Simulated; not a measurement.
GaC6. The state is a doublet with charge 0. Geometry r2SCAN-D4/def2-SVP, that of the charge +1 singlet.

Cartesian coordinates in Å:
```
Ga -3.209 -0.060 -0.284
C -0.066 0.767 0.596
C 1.612 0.028 0.145
C -0.943 -0.015 -0.086
C 1.357 -0.987 -0.673
C 1.181 1.032 0.900
C 0.068 -0.765 -0.597
```

HSE06 is defined as in plane-wave codes, on full-range PBE exchange. The structure comes from a short search, and lower isomers may exist.

Question: Estimate the α-spin orbital energies around the gap (eV) with PBE-D4/def2-TZVP, PBE0-D4/def2-TZVP, HSE06-D4/def2-TZVP.

Answer: 
```
orbital  PBE-D4/def2-TZVP  PBE0-D4/def2-TZVP  HSE06-D4/def2-TZVP
 HOMO−5             -9.60             -10.96              -10.54
 HOMO−4             -6.95              -8.08               -7.68
 HOMO−3             -6.91              -8.04               -7.64
 HOMO−2             -6.84              -8.02               -7.62
 HOMO−1             -6.67              -7.93               -7.53
   HOMO             -4.68              -5.66               -5.28
   LUMO             -3.34              -2.61               -2.97
 LUMO+1             -3.33              -2.60               -2.96
 LUMO+2             -1.51              -0.70               -1.08
 LUMO+3             -1.48              -0.55               -0.92
 LUMO+4             -0.75               0.18               -0.20
 LUMO+5             -0.53               0.26               -0.10
 β HOMO             -6.03              -7.00               -6.61
 β LUMO             -3.82              -2.91               -3.30
```

Cost: 3 timed runs behind this (inputs of 7 atoms) needed 7.5 to 15 s of wall time each, on 4 threads of Arm Neoverse N1. For example: PBE-D4/def2-TZVP single point, 7.5 s; PBE0-D4/def2-TZVP single point, 15 s. Launch command: `dft run in.yaml --threads 4 --pin off --events-out ev --progress --plain --max-ram 4787MiB`. The times give a sense of scale, and aren't a controlled comparison. The hosts were shared with other jobs. The program was a development build.
